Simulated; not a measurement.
Reaction (hydrogenolysis of a C–Sn bond): `C[CH]([SiH3])[SnH3]` + H₂ → `CC[SiH3]` + `[SnH4]`

Gas-phase electronic energies from the program, PBE0-D4/def2-TZVP geometries. CCSD(T)/CBS adds triple-zeta CCSD(T) − MP2 to the extrapolated MP2 energy (def2 sets, frozen cores). This one scheme is used for every species. Functionals use def2-TZVPP. Elements past krypton have def2 core potentials. For Sn outer-core shells are correlated without core-valence functions, which leaves a few kJ/mol of doubt a bond.

```csv
level,ΔE (kJ/mol)
PBE,-46.7
HF/def2-TZVPP,-74.5
SCS-MP2/def2-TZVPP,-33.3
MP2/CBS(def2),-15.7
```

Question: What does CCSD(T)/CBS give? (Estimate.)

Answer: The calculation gave: -27.5 kJ/mol. The listed levels differ from it by -19.2, -47.0, -5.8, 11.8 kJ/mol.

Largest T1 diagnostic among the species: 0.013.

The D4 term adds +16.8 kJ/mol with B3LYP and +9.3 kJ/mol with PBE0; it sums over pairs of atoms, weighted by their polarisabilities, and B3LYP, whose exchange is more repulsive, gets the larger term. From PBE to PBE0 (25 % exact exchange), in def2-TZVPP and without D4, ΔE moves by −4.0 kJ/mol.

B3LYP here is the variant with VWN-RPA as its local correlation; programs differ in this.

CCSD(T)/CBS has its own doubt, a few kJ/mol and more with outer-core shells, so smaller differences from it don't rank the levels.

Wall times of runs on species here (2 to 14 atoms): PBE0-D4/def2-TZVPP single point (4 runs), 0.05 to 3 s each on 2 threads, plus one NVIDIA H100 GPU for one of the runs; PBE0-D4/def2-TZVP vibrational analysis (3 runs), 0.15 s to 1.7 min each on 2 threads. The processor was AMD EPYC 7R13 (where recorded). Some hosts and some GPUs were shared with other jobs. The program was a development build.
